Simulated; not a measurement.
Reactions of `O[SiH](O)[SiH2]F`.

Gas-phase electronic energies from the program, PBE0-D4/def2-TZVP geometries. CCSD(T)/CBS adds triple-zeta CCSD(T) − MP2 to the extrapolated MP2 energy (def2 sets, frozen cores). This one scheme is used for every species. Functionals use def2-TZVPP. B3LYP here is the variant with VWN-RPA as its local correlation; programs differ in this. Elements past krypton have def2 core potentials. For Ge, Se, W outer-core shells are correlated without core-valence functions, which leaves a few kJ/mol of doubt a bond. Scalar relativity is left out up to krypton. Each species was taken in one conformer, which may not be the lowest.

```csv
reaction,MP2/CBS(def2) (kJ/mol),B3LYP-D4 (kJ/mol),ωB97M-V (kJ/mol),CCSD/CBS(def2) (kJ/mol),CCSD(T)/CBS(def2) (kJ/mol)
`O[SiH](O)[SiH2]F` + `O[SiH2]F` → `O[SiH](O)O[SiH2]F` + `F[SiH3]`,-165,-154,-159,-163,-159
`O[SiH](O)[SiH2]F` + `[CH3][W]([NH2])(=[O])=[S]` → `N[SiH2][SiH](O)O` + `[CH3][W](=[O])([F])=[S]`,46,36,35,45,44
`O[SiH](O)[SiH2]F` + `NC(O)N[SiH3]` → `O[SiH](O)[SiH](O)F` + `NCN[SiH3]`,-158,-148,-146,-151,-150
`O[SiH](O)[SiH2]F` + `C[SiH](C)[SeH]` → `C[SiH2][SiH](O)O` + `C[SiH](F)[SeH]`,-14,-16,-17,-15,-15
`O[SiH](O)[SiH2]F` → `O[SiH2]F` + `O[SiH]`,172,161,153,160,162
`O[SiH](O)[SiH2]F` → `O[SiH](O)F` + `[SiH2]`,192,179,170,172,177
`O[SiH](O)[SiH2]F` + HCl → `O[SiH](Cl)[SiH2]F` + H₂O,-7,0,0,-1,-3
`O[SiH](O)[SiH2]F` + `NCN[SiH3]` → `O[SiH2][SiH2]F` + `NC(O)N[SiH3]`,154,145,143,148,147
`O[SiH](O)[SiH2]F` + `B[SiH2]N` → `B[SiH2]N[SiH2]F` + `O[SiH2]O`,-108,-92,-105,-97,-99
`O[SiH](O)[SiH2]F` + `[CH2]1[SiH2][O][GeH2]1` → `O[SiH](O)[SiH3]` + `F[SiH]1[CH2][GeH2][O]1`,-42,-41,-45,-43,-43
```

Largest T1 diagnostic: 0.023, for `[CH3][W](=[O])([F])=[S]`.

Wall-clock times of runs on species here (2 to 13 atoms): PBE0-D4/def2-TZVPP single point (26 runs), 0.2 to 7.6 s each on 2 to 4 threads; PBE0-D4/def2-TZVP vibrational analysis (22 runs), 0.8 s to 3.3 min each on 2 to 4 threads, plus one NVIDIA H100 GPU for one of the runs. They ran on various AMD EPYC, Arm Neoverse and Intel Xeon processors (where recorded). Some hosts and some GPUs were shared, and the program was a development build.
